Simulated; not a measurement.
H$_{2}$BO$_{3}$, charge -1, singlet, at a GFN2-xTB geometry (a state made from the parent by changing its charge) (a gas-phase anion, which may not be bound at this level); MP2/3-21G.

Input for the program:
Input:
```yaml
crystal:
  periodic: [false, false, false]
  atoms:
    - {symbol: O, position_ang: [1.38853713, -0.51590583, 0.01051031]}
    - {symbol: B, position_ang: [0.20908749, -0.07768568, 0.00158265]}
    - {symbol: O, position_ang: [-1.00172711, -0.92452147, -0.01805196]}
    - {symbol: O, position_ang: [-0.15521681, 1.35437970, 0.00929466]}
    - {symbol: H, position_ang: [-1.79094674, -0.38149600, -0.00178848]}
    - {symbol: H, position_ang: [-1.10723642, 1.45830523, -0.02014885]}
basis:
  gaussian:
    orbitals: 3-21G.json
total_charge: -1
magnetization: {spin_polarized: false}
correlation: {method: mp2}
```
The basis file holds 3-21G in the JSON format of the Basis Set Exchange.

It wrote (shortened):

```
Functional definition: HF
414 factors; integrals over basis functions are off by at most 5.2e-4 eV
mean field evaluation 1: about -6777.1438 eV, gradient 3.5e1 eV
mean field evaluation 2: about -6777.1483 eV, gradient 3.5e1 eV
mean field evaluation 4: about -6780.1760 eV, gradient 3.0e0 eV
mean field evaluation 8: about -6780.2097 eV, gradient 1.0e-1 eV
mean field -6780.20977970 eV, -249.1681136126 hartree, gradient 4.8e-6 eV, S^2 0.000000; 0 other end points of the search recorded, 0 dependent functions left out
4 core orbitals not correlated
reference -6780.20977970 eV, -249.1681136126 hartree; 12, 12 occupied and 24, 24 virtual orbitals, 414 factors
second order -11.06748136 eV of doubles, -0.00000000 eV of singles
Total energy: -6791.27726105 eV, -249.5748360507 hartree
```
